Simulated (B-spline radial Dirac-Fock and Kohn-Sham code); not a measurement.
**Dipole and non-dipole photoemission parameters of Rf³⁺ 5s**

System: rutherfordium as Rf³⁺ in the configuration 1s2 2s2 2p6 3s2 3p6 3d10 4s2 4p6 4d10 4f14 5s2 5p6 5d10 5f14 6s2 6p6 7s1 (predicted ground configuration); threshold 565.8 eV (orbital energy of the model). The computed values come from a radial atomic solver: Dirac-Hartree-Slater photoionisation with a Latter tail; cross sections with all multipoles, angular parameters from the dipole term and its interference with E2.

Input file task.json (cfg lists n, l and occupation; rrms is the nuclear radius in fm):

```json
{"items": [{
  "Z": 104,
  "q": 3,
  "cfg": [[1, 0, 2], [2, 0, 2], [2, 1, 6], [3, 0, 2], [3, 1, 6], [3, 2, 10], [4, 0, 2], [4, 1, 6], [4, 2, 10], [4, 3, 14], [5, 0, 2], [5, 1, 6], [5, 2, 10], [5, 3, 14], [6, 0, 2], [6, 1, 6], [7, 0, 1]],
  "A": 267,
  "rrms": 5.9532,
  "do": "xps",
  "hv": [53.4, 61.6, 82.5, 91.3, 93.2, 98.3, 155.0, 200, 245.0, 300, 400, 509.0, 577.0, 600, 715.0, 727.0, 1190.0, 1486.9, 2060.0, 2300.0, 2700.0, 3500.0, 4000, 4510.0, 4930.0, 5190.0, 5414.7, 6460.0, 6540.0, 15000]
}]}
```

Run with: `python xray2_run.py task.json out`

For linearly polarised light dσ/dΩ = σ/(4π) [1 + β P₂(cos θ) + (δ + γ cos²θ) sin θ cos φ], with θ from the polarisation vector and φ the angle between the beam and the projection of the electron momentum on the plane normal to the polarisation.

```csv
hν (eV),σ (kb),β,γ
577,36.7,-0.300,-0.027
600,34.4,-0.220,-0.006
715,27.8,0.098,0.152
727,27.2,0.128,0.170
1190,15.1,0.793,0.612
1486.9,11.4,0.988,0.738
2060,?,?,?
2300,6.31,1.262,0.872
2700,4.93,1.325,0.876
3500,3.29,1.407,0.827
4000,2.68,1.449,0.787
4510,2.23,1.484,0.743
4930,1.94,1.508,0.703
5190,1.79,1.521,0.677
5414.7,1.67,1.530,0.654
6460,1.24,1.566,0.543
6540,1.22,1.569,0.535
15000,0.284,1.688,-0.069
```

Q: Give the values at 2060 eV.

A: σ = 7.39 kb, β = 1.207, γ = 0.851.
